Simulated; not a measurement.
`C[S][Mg][NH2]` + H₂S → `C[S][Mg][SH]` + NH₃  (ligand exchange at a Mg–N bond)

Program: an electronic-structure code. Geometries: PBE0-D4/def2-TZVP. ΔE: electronic, gas phase. CCSD(T)/CBS adds triple-zeta CCSD(T) − MP2 to the extrapolated MP2 energy (def2 sets, frozen cores). This one scheme is used for every species. For Mg outer-core shells are correlated without core-valence functions, which leaves a few kJ/mol of doubt a bond. One conformer a species, not always the lowest.

```csv
species,CCSD(T)/CBS(def2) energy (Eh)
`C[S][Mg][NH2]`,-693.49300
H₂S,-398.97279
`C[S][Mg][SH]`,-1035.98627
NH₃,-56.50880
```

Q: Work out ΔE.

A: ΔE = (-1035.98627) + (-56.50880) − (-693.49300) − (-398.97279) = -0.02928 Eh = -76.9 kJ/mol.

Largest T1 diagnostic among the species: 0.009.

From PBE to PBE0 (25 % exact exchange), in def2-TZVPP and without D4, ΔE moves by −3.4 kJ/mol. In def2-TZVPP, CCSD(T) changes the Hartree–Fock value by +9.1 kJ/mol (the triples alone add −0.4 kJ/mol) and MP2 changes it by +8.7 kJ/mol.

Wall times of runs on species here (3 to 9 atoms): PBE0-D4/def2-TZVPP single point (4 runs), 0.25 to 3.3 s each; PBE0-D4/def2-TZVP relaxation (4 runs), 0.6 s to 1.9 min each. They ran on 2 threads of AMD EPYC 7R13 (where recorded). Some hosts were shared, so the times are rough. The program was a development build.
